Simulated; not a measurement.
The numbers below are computed, except where a source is named.
The thorium ion Th+, 89 electrons, occupied as [Hg] 6p5 6d2 7s2 (not the ground configuration).

Level of theory: Dirac Kohn-Sham, BLYP, spin-unpolarised, spherical densities, finite nucleus; open shells fill j = l - 1/2 first; Fermi nuclear charge, rms radius 5.7848 fm (a radial shooting solver on a logarithmic mesh with Libxc functionals).

Energy parts (hartree):
| part | energy |
|---|---|
| total | -26522.4709 |
| kinetic | 32074.1184 |
| electron-nucleus | -68032.9569 |
| Hartree | 9896.5935 |
| exchange-correlation | -460.2259 |

Orbitals (lengths in bohr, moments of r in powers of bohr; r(max) is where P^2 peaks):
| orbital | occ. | eigenvalue (hartree) | <1/r> | <r^4> | r(max) |
|---|---|---|---|---|---|
| 1s1/2 | 2 | -4030.781 | 117.8 | 2.205e-07 | 0.008453 |
| 2s1/2 | 2 | -746.9953 | 29.66 | 0.00003024 | 0.05021 |
| 2p1/2 | 2 | -720.4960 | 29.63 | 0.00001738 | 0.03601 |
| 2p3/2 | 4 | -594.3198 | 22.22 | 0.00003170 | 0.04469 |
| 3s1/2 | 2 | -187.4394 | 10.82 | 0.001078 | 0.1416 |
| 3p1/2 | 2 | -175.2458 | 10.73 | 0.0009163 | 0.1311 |
| 3p3/2 | 4 | -146.3495 | 8.776 | 0.001421 | 0.1484 |
| 3d3/2 | 4 | -126.6201 | 8.679 | 0.0009054 | 0.1144 |
| 3d5/2 | 6 | -120.6887 | 8.275 | 0.001028 | 0.1190 |
| 4s1/2 | 2 | -47.36320 | 4.632 | 0.02218 | 0.3156 |
| 4p1/2 | 2 | -41.87945 | 4.525 | 0.02271 | 0.3116 |
| 4p3/2 | 4 | -34.43125 | 3.850 | 0.03399 | 0.3455 |
| 4d3/2 | 4 | -25.58067 | 3.668 | 0.03628 | 0.3337 |
| 4d5/2 | 6 | -24.20278 | 3.526 | 0.04062 | 0.3436 |
| 4f5/2 | 6 | -12.59299 | 3.248 | 0.04569 | 0.2941 |
| 4f7/2 | 8 | -12.24173 | 3.195 | 0.04831 | 0.2984 |
| 5s1/2 | 2 | -10.69435 | 2.036 | 0.4173 | 0.6609 |
| 5p1/2 | 2 | -8.60116 | 1.925 | 0.5084 | 0.6818 |
| 5p3/2 | 4 | -6.89174 | 1.678 | 0.7671 | 0.7536 |
| 5d3/2 | 4 | -3.81585 | 1.454 | 1.355 | 0.8214 |
| 5d5/2 | 6 | -3.56399 | 1.402 | 1.532 | 0.8454 |
| 6s1/2 | 2 | -2.00007 | 0.8713 | 9.594 | 1.409 |
| 6p1/2 | 2 | -1.38679 | 0.7759 | 15.22 | 1.536 |
| 6p3/2 | 3 | -1.08631 | 0.6773 | 24.55 | 1.717 |
| 6d3/2 | 2 | -0.38267 | 0.4704 | 117.6 | 2.268 |
| 7s1/2 | 2 | -0.37810 | 0.3461 | 324.3 | 3.295 |
| 6d5/2 | 0 | -0.35760 | 0.4510 | 138.0 | 2.354 |
| 7p1/2 | 0 | -0.24864 | 0.2853 | 698.5 | 3.908 |
| 7p3/2 | 0 | -0.20967 | 0.2530 | 1091 | 4.405 |

The highest occupied level is 7s1/2 at -10.289 eV. Summed over all electrons, <r^2> = 91.28 bohr^2, which gives a Langevin (diamagnetic) susceptibility term of -72.3 x 10^-6 cm^3/mol. The electron density at the nucleus is 5.219e+06 e/bohr^3.

Cost: the calculation behind this took 0.2 s of wall time on one thread of Intel Xeon Platinum 8375C. The host was shared, so the time is rough.
